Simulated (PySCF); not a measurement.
Molecule: `C1=CC=[O+][AlH2-][O]1`, C3H5AlO2.

Cartesian coordinates in Å; atom numbers follow the order of the lines, from 1:
```xyz
11

C     1.3525    0.4208    0.0016
C     1.0523   -0.9253    0.2261
O    -0.1082   -1.4301    0.2451
Al   -1.7341   -0.5387   -0.0115
O    -0.8987    1.1171   -0.2651
C     0.3434    1.3591   -0.2317
H     2.3927    0.7446    0.0077
H     1.8848   -1.6284    0.4044
H    -2.3741   -1.0135   -1.3841
H    -2.5322   -0.5107    1.3603
H     0.6324    2.4105   -0.4049
```

Spin–spin couplings on one PBE0-D3(BJ)/def2-SVP geometry, PySCF 2.14.0 with density-fitted response routines, gas phase, non-relativistic, equivalent pairs averaged (without the spin–dipole term); isotopes $^{27}$Al, $^{1}$H, $^{13}$C, $^{17}$O; basis pcJ-1.

**Question.** How do the couplings (Hz) change with the functional? Times are CPU seconds on shared hosts with different chips, so compare them loosely.

**Answer.** 
```
functional  functions  $^{1}J$(Al4,H9)  $^{1}J$(C2,H8)  $^{1}J$(C1,H7)  $^{1}J$(C1,C2)  $^{1}J$(C2,O3)  $^{2}J$(H9,H10)  $^{2}J$(O3,H8)  core-s
        HF        216            352.8           217.7           204.4            89.9             8.0             34.3           -12.9      29
       LDA        216            293.3           145.5           139.1            47.2            32.5             27.3           -11.9      15
       PBE        216            314.2           170.5           162.3            58.0            31.2             30.5           -13.5      20
       KT2        216            364.0           183.1           174.3            46.8            36.2             43.7           -15.4      20
     B3LYP        216            342.9           185.5           176.8            65.3            27.0             36.7           -14.0      34
      PBE0        216            317.1           176.4           167.2            62.8            27.2             30.5           -13.2      26
     B97-2        216            328.5           169.6           159.8            61.9            25.8             30.6           -12.2      29
 BHandHLYP        216            349.1           198.4           188.0            73.6            21.0             38.7           -14.3      33
 CAM-B3LYP        216            336.6           183.6           174.5            64.4            25.9             37.1           -14.1      39
```

Hardware for the timed runs behind this: one thread of Arm Neoverse N1 or Arm Neoverse V2 (where recorded). Some machines were shared with other jobs.
